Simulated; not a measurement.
Ionisation ladder of einsteinium, from Es I to Es XXII. Each ion is in the ground configuration listed by NIST, and IE = E(next ion) - E(this ion). Method: scalar-relativistic Kohn-Sham, r2SCAN, spin-polarised, spherical densities, finite nucleus; open shells are filled with parallel spins first (spin-orbit coupling, left out, can overturn this in heavy ions); meta-GGA in the generalised Kohn-Sham scheme; Fermi nuclear charge, rms radius 5.85 fm (estimated from 0.836 A^(1/3) + 0.57 fm); computed with a radial shooting solver on a logarithmic mesh with Libxc functionals.

species	configuration	E (hartree)	IE, Delta-SCF (eV)	<r> HOMO (bohr)	IE, NIST (eV)	kind	error (eV)
Es I	[Rn] 5f11 7s2	-33798.5992	6.128	1.18	6.368	exp.	-0.240
Es II	[Rn] 5f11 7s1	-33798.3740	12.414	1.16	12.2	semi-emp.	+0.214
Es III	[Rn] 5f11	-33797.9178	24.710	1.15	22.7	semi-emp.	+2.010
Es IV	[Rn] 5f10	-33797.0097	39.796	1.10	38.8	semi-emp.	+0.996
Es V	[Rn] 5f9	-33795.5472	56.166	1.06	54	theory	+2.066
Es VI	[Rn] 5f8	-33793.4831	73.612	1.03	71	theory	+2.612
Es VII	[Rn] 5f7	-33790.7779	99.274	0.980	97	theory	+2.274
Es VIII	[Rn] 5f6	-33787.1297	119.25	0.956	113	theory	+6.4
Es IX	[Rn] 5f5	-33782.7472	140.03	0.935	137	theory	+3.0
Es X	[Rn] 5f4	-33777.6012	148.57	1.36	157	theory	-8.4
Es XI	[Hg] 5f7 6p2	-33772.1414	170.20	0.938	180	theory	-9.8
Es XII	[Hg] 5f6 6p2	-33765.8867	192.49	0.919	206	theory	-13.5
Es XIII	[Hg] 5f5 6p2	-33758.8127	215.46	1.30	231	theory	-15.5
Es XIV	[Hg] 5f4 6p2	-33750.8947	227.69	1.27	252	theory	-24.3
Es XV	[Hg] 5f4 6p1	-33742.5272	244.06	1.26	270	theory	-25.9
Es XVI	[Hg] 5f4	-33733.5583	279.23	0.864	294	theory	-14.8
Es XVII	[Hg] 5f3	-33723.2967	304.34	0.849	317	theory	-12.7
Es XVIII	[Hg] 5f2	-33712.1125	329.97	0.835	342	theory	-12.0
Es XIX	[Hg] 5f1	-33699.9862	356.09	0.821	367	theory	-10.9
Es XX	[Hg]	-33686.9001	402.58	1.05	398	theory	+4.6
Es XXI	[Xe] 4f14 5d10 6s1	-33672.1055	425.17	1.04	421	theory	+4.2
Es XXII	[Xe] 4f14 5d10	-33656.4809	584.27	0.699	576	theory	+8.3

Reference values: NIST Atomic Spectra Database (exp. = measured, semi-emp. = semi-empirical, theory = theoretical value adopted there). Errors are taken from the NIST values before rounding. The ionisation energy per charge of the ion left behind rises most, in proportion, at Es III ([Rn] 5f11), from 6.207 to 8.237 eV. Against the entries that are not theoretical the mean signed error is +2.3 % and the largest +8.9 %. Open shells are spherical and high-spin; term and fine-structure splittings are not resolved. Spin-orbit splitting is averaged out at the scalar-relativistic level.

Timing: 23 timed runs behind this needed 0.3 to 0.75 s of wall time each (median 0.36 s), on one thread (processor not recorded).
